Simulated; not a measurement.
System: SiO₂, charge 1, doublet. SiO2+ (parent SMILES O=[Si]=O, doublet).
B3LYP-D3(BJ)/def2-TZVP minimum from the program:
```
Si
O 1 1.5458
O 1 1.5458 2 180.00
```
Charge +1, spin multiplicity 2.

Total energies in cc-pV(T+d)Z, 15 correlated electrons, 7 frozen orbitals. UHF or UKS for unpaired electrons; spin-orbit terms are left out. Correlated methods leave the cores frozen. No relativity. The UHF reference of O2Si+ (parent SMILES O=[Si]=O, doublet) is spin-contaminated (<S^2> up to 0.40 over the pure value in the sets run). The determinant of O2Si+ (parent SMILES O=[Si]=O, doublet) is a saddle point of the SCF energy; a lower one exists, which strains HF and MP2. The spin of O2Si+ (parent SMILES O=[Si]=O, doublet) was assumed. All rows start from this saddle-point determinant, not from the lowest UHF solution.

```csv
method,program,energy (Eh),minus CCSDT(Q) (mEh)
HF,unnamed code,-438.31021,569.86
MP2,unnamed code,-438.80627,73.79
CCSD,unnamed code,-438.84408,35.99
CCSD(T),unnamed code,-438.87258,7.48
CCSDT(Q),unnamed code,-438.88006,0.00
```

Rough core times of the program's runs on a shared machine: CCSD(T) 4 min, CCSDT(Q) 30 min.
